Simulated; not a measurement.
Q: Species: Np XIV. Configuration: [Hg]. All-electron calculation, Dirac Kohn-Sham, PBE, spin-unpolarised, spherical densities, finite nucleus; Fermi nuclear charge, rms radius 5.7436 fm. Program: a radial shooting solver on a logarithmic mesh with Libxc functionals.

Spin-orbit splittings of the eigenvalues, e(l+1/2) - e(l-1/2), with zeta = 2 splitting/(2l+1) and mean radii in bohr:

| shell | occ. | splitting (eV) | zeta (eV) | <r> j=l-1/2 | <r> j=l+1/2 |
|---|---|---|---|---|---|
| 2p | 6 | 4039 | 2692 | 0.04494 | 0.05531 |
| 3p | 6 | 933.3 | 622.2 | 0.1359 | 0.1545 |
| 3d | 10 | 188.3 | 75.31 | 0.1332 | 0.1386 |
| 4p | 6 | ? | ? | 0.3124 | 0.3490 |
| 4d | 10 | 45.00 | 18.00 | 0.3451 | 0.3560 |
| 4f | 14 | 11.87 | 3.393 | 0.3437 | 0.3491 |
| 5p | 6 | 60.53 | 40.35 | 0.6716 | 0.7446 |
| 5d | 10 | 9.556 | 3.822 | 0.8140 | 0.8366 |

Estimate the 4p splitting.

A: 245.1 eV (zeta = 163.4 eV).

Timing: the calculation behind this took 0.17 s (wall time) on one thread (processor not recorded).
